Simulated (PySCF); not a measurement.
PySCF input (TPSSh/def2-TZVPD):

```python
from pyscf import gto, scf, dft

mol = gto.M(
    atom='''
    P     0.05723658    0.01068448   -0.39752192
    O    -0.14842036   -0.02770597    1.03081540
    H     1.29230879    0.38539804   -0.96991434
    H    -0.96349456   -0.32401754   -1.31378017
    ''',
    basis='def2-tzvpd',
    charge=1,
    spin=0,
    verbose=4,
)

mf = dft.RKS(mol, xc='tpssh').density_fit(auxbasis='def2-universal-jkfit')
mf.grids.level = 3
mf.conv_tol = 1e-9
mf.max_cycle = 100
mf.max_memory = 1500
mf.kernel()
if not mf.converged:
    mf = mf.newton()
    mf.kernel(mf.make_rdm1())
mf.analyze()
```

Output:

```
PySCF version 2.14.0

[INPUT] verbose = 4
[INPUT] num. atoms = 4
[INPUT] num. electrons = 24
[INPUT] charge = 1
[INPUT] spin (= nelec alpha-beta = 2S) = 0
[INPUT] symmetry False subgroup None
[INPUT] Mole.unit = angstrom
[INPUT] Symbol           X                Y                Z      unit          X                Y                Z       unit  Magmom
[INPUT]  1 P      0.057236580000   0.010684480000  -0.397521920000 AA    0.108161460507   0.020190740983  -0.751207557311 Bohr   0.0
[INPUT]  2 O     -0.148420360000  -0.027705970000   1.030815400000 AA   -0.280473831709  -0.052356695315   1.947958790984 Bohr   0.0
[INPUT]  3 H      1.292308790000   0.385398040000  -0.969914340000 AA    2.442109681468   0.728296744544  -1.832872466888 Bohr   0.0
[INPUT]  4 H     -0.963494560000  -0.324017540000  -1.313780170000 AA   -1.820740840908  -0.612304410155  -2.482684709185 Bohr   0.0

nuclear repulsion = 58.8411765898414
number of shells = 39
number of NR pGTOs = 146
number of NR cGTOs = 101
basis = def2-tzvpd
ecp = {}

******** <class 'pyscf.df.df_jk.DFRKS'> ********
method = DFRKS
initial guess = minao
damping factor = 0
level_shift factor = 0
DIIS = <class 'pyscf.scf.diis.CDIIS'>
diis_start_cycle = 1
diis_space = 8
diis_damp = 0
SCF conv_tol = 1e-09
SCF conv_tol_grad = None
SCF max_cycles = 100
direct_scf = False
XC library pyscf.dft.libxc version 7.1.2
    S. Lehtola, C. Steigemann, M. J. T. Oliveira, and M. A. L. Marques,  SoftwareX 7, 1–5 (2018)
XC functionals = tpssh
    V. N. Staroverov, G. E. Scuseria, J. Tao, and J. P. Perdew,  J. Chem. Phys. 119, 12129 (2003)
radial grids:
    Treutler-Ahlrichs [JCP 102, 346 (1995); DOI:10.1063/1.469408] (M4) radial grids

becke partition: Becke, JCP 88, 2547 (1988); DOI:10.1063/1.454033
pruning grids: <function nwchem_prune>
grids dens level: 3
symmetrized grids: False
atomic radii adjust function: <function treutler_atomic_radii_adjust>
small_rho_cutoff = 0
Set gradient conv threshold to 3.16228e-05
Initial guess from minao.
tot grids = 52880
******** <class 'pyscf.df.df.DF'> ********
auxbasis = def2-universal-jkfit
init E= -418.002612540928
  HOMO = -0.389318584054138  LUMO = -0.177818249522318  gap/eV = 5.75522
cycle= 1 E= -417.272457375108  delta_E= 0.73  |g|= 0.955  |ddm|= 1.59
  HOMO = -0.434975567110143  LUMO = -0.358188595940605  gap/eV = 2.08948
cycle= 2 E= -415.079876358633  delta_E= 2.19  |g|= 3.04  |ddm|= 2.31
  HOMO = -0.619995116407914  LUMO = -0.442742322735938  gap/eV = 4.82329
cycle= 3 E= -417.473700749492  delta_E= -2.39  |g|= 0.105  |ddm|= 1.88
  HOMO = -0.586344586351807  LUMO = -0.418801768020224  gap/eV = 4.55907
cycle= 4 E= -417.474352700578  delta_E= -0.000652  |g|= 0.0992  |ddm|= 0.16
  HOMO = -0.59944134676438  LUMO = -0.426746279683492  gap/eV = 4.69927
cycle= 5 E= -417.476314853722  delta_E= -0.00196  |g|= 0.0277  |ddm|= 0.0509
  HOMO = -0.600513160223322  LUMO = -0.425588246796245  gap/eV = 4.75995
cycle= 6 E= -417.476488777954  delta_E= -0.000174  |g|= 0.00545  |ddm|= 0.0152
  HOMO = -0.600844838065228  LUMO = -0.425564824459975  gap/eV = 4.76961
cycle= 7 E= -417.476494673548  delta_E= -5.9e-06  |g|= 0.000247  |ddm|= 0.00276
  HOMO = -0.600821981022378  LUMO = -0.425523234554461  gap/eV = 4.77012
cycle= 8 E= -417.47649468836  delta_E= -1.48e-08  |g|= 7.22e-05  |ddm|= 0.000242
  HOMO = -0.600824880743161  LUMO = -0.42552440444873  gap/eV = 4.77017
cycle= 9 E= -417.476494689271  delta_E= -9.11e-10  |g|= 1.3e-05  |ddm|= 4.42e-05
  HOMO = -0.600822356606713  LUMO = -0.425525233225677  gap/eV = 4.77008
Extra cycle  E= -417.476494688999  delta_E= 2.72e-10  |g|= 3.89e-05  |ddm|= 2.78e-05
converged SCF energy = -417.476494688999
**** SCF Summaries ****
Total Energy =                        -417.476494688999082
Nuclear Repulsion Energy =              58.841176589841353
One-electron Energy =                 -685.576978484481856
Two-electron Energy =                  209.259307205641477
Two-electron Coulomb Energy =          241.571068963071383
DFT Exchange-Correlation Energy =      -32.311761757429899
HOMO-LUMO gap [eV] =                     4.770077692516928
**** MO energy ****
MO #1   energy= -77.3297489505073  occ= 2
MO #2   energy= -19.3758147877945  occ= 2
MO #3   energy= -6.88061747252505  occ= 2
MO #4   energy= -5.03493172842637  occ= 2
MO #5   energy= -5.02657539999165  occ= 2
MO #6   energy= -5.02554515738023  occ= 2
MO #7   energy= -1.29491945640732  occ= 2
MO #8   energy= -0.913123336142604 occ= 2
MO #9   energy= -0.74631882160849  occ= 2
MO #10  energy= -0.690224555494186 occ= 2
MO #11  energy= -0.661038523755827 occ= 2
MO #12  energy= -0.600822356606713 occ= 2
MO #13  energy= -0.425525233225677 occ= 0
MO #14  energy= -0.307830524795015 occ= 0
MO #15  energy= -0.256814722755294 occ= 0
MO #16  energy= -0.168317984151785 occ= 0
MO #17  energy= -0.157511746706746 occ= 0
MO #18  energy= -0.143100046731293 occ= 0
MO #19  energy= -0.103568178947356 occ= 0
MO #20  energy= -0.0887237511468207 occ= 0
MO #21  energy= -0.0638280045441221 occ= 0
MO #22  energy= -0.0573324779606211 occ= 0
MO #23  energy= -0.0217418404537998 occ= 0
MO #24  energy= -0.0139547588097266 occ= 0
MO #25  energy= 0.000342103339994876 occ= 0
MO #26  energy= 0.0311759802211704 occ= 0
MO #27  energy= 0.0467276481024428 occ= 0
MO #28  energy= 0.0629179059977348 occ= 0
MO #29  energy= 0.07136278114059   occ= 0
MO #30  energy= 0.0733984680901827 occ= 0
MO #31  energy= 0.115404818827227  occ= 0
MO #32  energy= 0.115911107246163  occ= 0
MO #33  energy= 0.132513166224168  occ= 0
MO #34  energy= 0.136872025800531  occ= 0
MO #35  energy= 0.162361222726103  occ= 0
MO #36  energy= 0.167069455191266  occ= 0
MO #37  energy= 0.189842028801146  occ= 0
MO #38  energy= 0.21908415152059   occ= 0
MO #39  energy= 0.25687728915215   occ= 0
MO #40  energy= 0.27500821784284   occ= 0
MO #41  energy= 0.324420627401337  occ= 0
MO #42  energy= 0.335963521132733  occ= 0
MO #43  energy= 0.354905989728871  occ= 0
MO #44  energy= 0.370612687642238  occ= 0
MO #45  energy= 0.384365620057399  occ= 0
MO #46  energy= 0.482194731633371  occ= 0
MO #47  energy= 0.491664268438968  occ= 0
MO #48  energy= 0.508478087311454  occ= 0
MO #49  energy= 0.548079146859234  occ= 0
MO #50  energy= 0.652330983841775  occ= 0
MO #51  energy= 0.663446852182774  occ= 0
MO #52  energy= 0.741737059210031  occ= 0
MO #53  energy= 0.93143728416394   occ= 0
MO #54  energy= 0.933727019175062  occ= 0
MO #55  energy= 0.952265280875985  occ= 0
MO #56  energy= 0.977477167726182  occ= 0
MO #57  energy= 1.03566433591639   occ= 0
MO #58  energy= 1.03910902610527   occ= 0
MO #59  energy= 1.10526842961157   occ= 0
MO #60  energy= 1.11253889813126   occ= 0
MO #61  energy= 1.17654095367982   occ= 0
MO #62  energy= 1.20151860514545   occ= 0
MO #63  energy= 1.30513573858209   occ= 0
MO #64  energy= 1.38774898827636   occ= 0
MO #65  energy= 1.43729511153256   occ= 0
MO #66  energy= 1.50257004102662   occ= 0
MO #67  energy= 1.50768162902942   occ= 0
MO #68  energy= 1.54189268233383   occ= 0
MO #69  energy= 1.67101301369121   occ= 0
MO #70  energy= 1.69681895082842   occ= 0
MO #71  energy= 1.72727149148749   occ= 0
MO #72  energy= 1.78688016435955   occ= 0
MO #73  energy= 1.81023422345165   occ= 0
MO #74  energy= 1.9322644968105    occ= 0
MO #75  energy= 2.06904145133316   occ= 0
MO #76  energy= 2.17380834197562   occ= 0
MO #77  energy= 2.34206045727634   occ= 0
MO #78  energy= 2.48895217782958   occ= 0
MO #79  energy= 2.57106338777272   occ= 0
MO #80  energy= 2.60110800262463   occ= 0
MO #81  energy= 2.76364169427224   occ= 0
MO #82  energy= 2.80717640204818   occ= 0
MO #83  energy= 2.83483335512193   occ= 0
MO #84  energy= 3.5460920048605    occ= 0
MO #85  energy= 4.87597785723006   occ= 0
MO #86  energy= 4.88439686691991   occ= 0
MO #87  energy= 4.97337184901801   occ= 0
MO #88  energy= 5.01792806326895   occ= 0
MO #89  energy= 5.09725203669359   occ= 0
MO #90  energy= 5.15762363305809   occ= 0
MO #91  energy= 5.35163684230459   occ= 0
MO #92  energy= 6.12648371156297   occ= 0
MO #93  energy= 6.13639698227244   occ= 0
MO #94  energy= 6.35527797000185   occ= 0
MO #95  energy= 6.41137979947848   occ= 0
MO #96  energy= 6.7198551239611    occ= 0
MO #97  energy= 6.93221733611637   occ= 0
MO #98  energy= 7.08591649443658   occ= 0
MO #99  energy= 7.69305038197463   occ= 0
MO #100 energy= 15.197435341663    occ= 0
MO #101 energy= 43.4357510335808   occ= 0
 ** Mulliken pop on meta-lowdin orthogonal AOs  **
 ** Mulliken pop  **
pop of  0 P 1s            1.99990
pop of  0 P 2s            1.98984
pop of  0 P 3s            1.23832
pop of  0 P 4s            0.01319
pop of  0 P 5s            0.00132
pop of  0 P 6s            0.00036
pop of  0 P 2px           1.99987
pop of  0 P 2py           1.99979
pop of  0 P 2pz           1.99986
pop of  0 P 3px           0.96484
pop of  0 P 3py           0.67445
pop of  0 P 3pz           0.69303
pop of  0 P 4px           0.02391
pop of  0 P 4py           0.01237
pop of  0 P 4pz           0.01801
pop of  0 P 5px           0.00096
pop of  0 P 5py           0.00043
pop of  0 P 5pz           0.00512
pop of  0 P 6px           0.00085
pop of  0 P 6py           0.00030
pop of  0 P 6pz           0.00066
pop of  0 P 3dxy          0.00170
pop of  0 P 3dyz          0.01420
pop of  0 P 3dz^2         0.00560
pop of  0 P 3dxz          0.03393
pop of  0 P 3dx2-y2       0.00341
pop of  0 P 4dxy          0.00031
pop of  0 P 4dyz          0.00382
pop of  0 P 4dz^2         0.00203
pop of  0 P 4dxz          0.01131
pop of  0 P 4dx2-y2       0.00064
pop of  0 P 5dxy          0.00004
pop of  0 P 5dyz          0.00003
pop of  0 P 5dz^2         0.00121
pop of  0 P 5dxz          0.00021
pop of  0 P 5dx2-y2       0.00008
pop of  0 P 4f-3          0.00040
pop of  0 P 4f-2          0.00039
pop of  0 P 4f-1          0.00068
pop of  0 P 4f+0          0.00106
pop of  0 P 4f+1          0.00148
pop of  0 P 4f+2          0.00076
pop of  0 P 4f+3          0.00026
pop of  1 O 1s            1.99997
pop of  1 O 2s            1.77022
pop of  1 O 3s            0.00365
pop of  1 O 4s            0.00124
pop of  1 O 5s            0.00044
pop of  1 O 6s            0.00045
pop of  1 O 2px           1.73186
pop of  1 O 2py           1.35482
pop of  1 O 2pz           1.53663
pop of  1 O 3px           0.00782
pop of  1 O 3py           0.00253
pop of  1 O 3pz           0.00125
pop of  1 O 4px           0.00137
pop of  1 O 4py           0.00162
pop of  1 O 4pz           0.00099
pop of  1 O 5px           0.00026
pop of  1 O 5py           0.00031
pop of  1 O 5pz           0.00188
pop of  1 O 3dxy          0.00018
pop of  1 O 3dyz          0.00782
pop of  1 O 3dz^2         0.01355
pop of  1 O 3dxz          0.00924
pop of  1 O 3dx2-y2       0.00020
pop of  1 O 4dxy          0.00003
pop of  1 O 4dyz          0.00091
pop of  1 O 4dz^2         0.00258
pop of  1 O 4dxz          0.00167
pop of  1 O 4dx2-y2       0.00004
pop of  1 O 5dxy          0.00001
pop of  1 O 5dyz          0.00021
pop of  1 O 5dz^2         0.00036
pop of  1 O 5dxz          0.00025
pop of  1 O 5dx2-y2       0.00002
pop of  1 O 4f-3          0.00000
pop of  1 O 4f-2          0.00003
pop of  1 O 4f-1          0.00042
pop of  1 O 4f+0          0.00067
pop of  1 O 4f+1          0.00053
pop of  1 O 4f+2          0.00003
pop of  1 O 4f+3          0.00000
pop of  2 H 1s            0.87883
pop of  2 H 2s            0.01581
pop of  2 H 3s            0.00231
pop of  2 H 2px           0.00739
pop of  2 H 2py           0.00106
pop of  2 H 2pz           0.00167
pop of  2 H 3px           0.00126
pop of  2 H 3py           0.00110
pop of  2 H 3pz           0.00208
pop of  3 H 1s            0.87883
pop of  3 H 2s            0.01581
pop of  3 H 3s            0.00231
pop of  3 H 2px           0.00607
pop of  3 H 2py           0.00098
pop of  3 H 2pz           0.00307
pop of  3 H 3px           0.00146
pop of  3 H 3py           0.00111
pop of  3 H 3pz           0.00187
 ** Mulliken atomic charges  **
charge of    0P =      1.27906
charge of    1O =     -0.45605
charge of    2H =      0.08849
charge of    3H =      0.08849

WARN: System has nonzero charge 1; the dipole moment is origin-dependent.
Location of origin: [0. 0. 0.]

Dipole moment(X, Y, Z, Debye):  0.64707,  0.12078, -4.49401
```
